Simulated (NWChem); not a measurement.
```csv
,SMILES,formula,geometry optimised at
A,F[SiH]1COC1,C2H5FOSi,PBE0/def2-SVP
B,F[Si@H]1CCO1,C2H5FOSi,PBE0/def2-SVP
C,C(/F)=C\O[SiH3],C2H5FOSi,PBE0/def2-SVP
D,[C@H]1(F)[SiH2]OC1,C2H5FOSi,PBE0/def2-SVP
```

Task: Rank by dipole moment, lowest first, as NWChem gives it at B3LYP/def2-TZVP. Flexible species stand in one conformer each, which need not be the lowest.

Result: A (0.30 D), D (1.29 D), C (1.65 D), B (2.43 D)
